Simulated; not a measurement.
Computed with an electronic-structure code on PBE0-D4/def2-TZVP structures; ΔE is electronic, products minus reactants. CCSD(T)/CBS is the MP2 limit (def2-TZVPP, def2-QZVPP) plus CCSD(T) − MP2 in def2-TZVPP, frozen cores. This one scheme is used for every species. DFT in def2-TZVPP. B3LYP here is the variant with VWN-RPA as its local correlation; programs differ in this. HSE06 is defined as in plane-wave codes. Each species was taken in one conformer, which may not be the lowest.

`CO[SiH](Cl)C#N` → `C#N` + `CO[Si]Cl`  (silylene formation by 1,1-elimination)

`CO[SiH](Cl)C#N`:

Cartesian coordinates in Å:
```
C -0.293 -0.308 -1.527
O 0.791 0.037 -0.679
Si 0.683 0.563 0.840
Cl -0.335 2.321 0.995
C -0.291 -0.661 1.831
N -0.892 -1.447 2.420
H 0.124 -0.718 -2.445
H -0.891 0.575 -1.767
H -0.933 -1.061 -1.058
H 2.036 0.699 1.389
```

`C#N`:

Z-matrix (Å, degrees):
```
C
N 1 1.146
H 1 1.069 2 180.0
```

`CO[Si]Cl`:

```xyz
7

C    -0.237   -0.718   -0.401
O     0.513    0.445   -0.686
Si    0.948    1.798    0.101
Cl    0.062    1.546    2.006
H    -0.613   -0.705    0.623
H    -1.075   -0.775   -1.098
H     0.402   -1.591   -0.545
```

Q: Is it downhill or uphill in electronic energy at CCSD(T)/CBS, and by how much? (An estimate is asked.)

A: The calculation gave: Uphill: ΔE = +1.78 eV.

Q: What do these levels give: LDA (SPW92), r2SCANh-D4, HSE06-D4, BHLYP-D4, CAM-B3LYP-D4, PBE-QIDH, BLYP, B3LYP, HF/def2-SVP, CCSD(T)/def2-TZVPP, HF/def2-QZVPP, SCS-MP2/def2-QZVPP? (Best estimate.)

A: The calculation gave: LDA (SPW92) 1.80, r2SCANh-D4 1.91, HSE06-D4 1.80, BHLYP-D4 1.86, CAM-B3LYP-D4 1.76, PBE-QIDH 1.93, BLYP 1.31, B3LYP 1.52, HF/def2-SVP 1.76, CCSD(T)/def2-TZVPP 1.75, HF/def2-QZVPP 1.82, SCS-MP2/def2-QZVPP 1.87 eV.

Q: What do rigid-rotor, harmonic-oscillator terms from PBE0-D4/def2-TZVP frequencies (298.15 K, 1 bar) make of the CCSD(T)/CBS value? (Best estimate.)

A: the program gave: ΔZPE = -0.05 eV, ΔH = +1.76 eV, ΔS = 147 J/(mol·K), ΔG = +1.31 eV.

Largest T1 diagnostic among the species: 0.014.

From r2SCAN to r2SCAN0 (25 % exact exchange), in def2-TZVPP and without D4, ΔE moves by +0.07 eV. Leaving LDA and LC-ωPBE aside and taking each functional with its dispersion term where it has one, the values, not all of them listed here, spread over 0.49 eV, from BLYP-D4 to r2SCAN0-D4. LDA lies +0.27 eV from PBE without D4. The D4 term adds +0.12 eV with B3LYP and +0.07 eV with PBE0; it sums over pairs of atoms, weighted by their polarisabilities, and B3LYP, whose exchange is more repulsive, gets the larger term.

Wall times of runs on species here (3 to 10 atoms): CCSD(T)/def2-SVP single point (3 runs), 0.25 to 7.5 s each on 2 to 4 threads; BHLYP-D4/def2-TZVPP single point (3 runs), 0.35 to 4.1 s each on 2 to 4 threads; LC-wPBE/def2-TZVPP single point, 3.1 s on 4 threads; B3LYP-D4/def2-TZVPP single point (3 runs), 0.35 to 6 s each on 2 to 4 threads; MP2/def2-QZVPP single point (2 runs), 15 to 25 s each on 2 to 4 threads; PBE0-D4/def2-TZVP vibrational analysis (3 runs), 3.6 s to 3 min each on 2 to 4 threads. The processor was Arm Neoverse V1 (where recorded). Some hosts were shared with other jobs. The program was a development build.
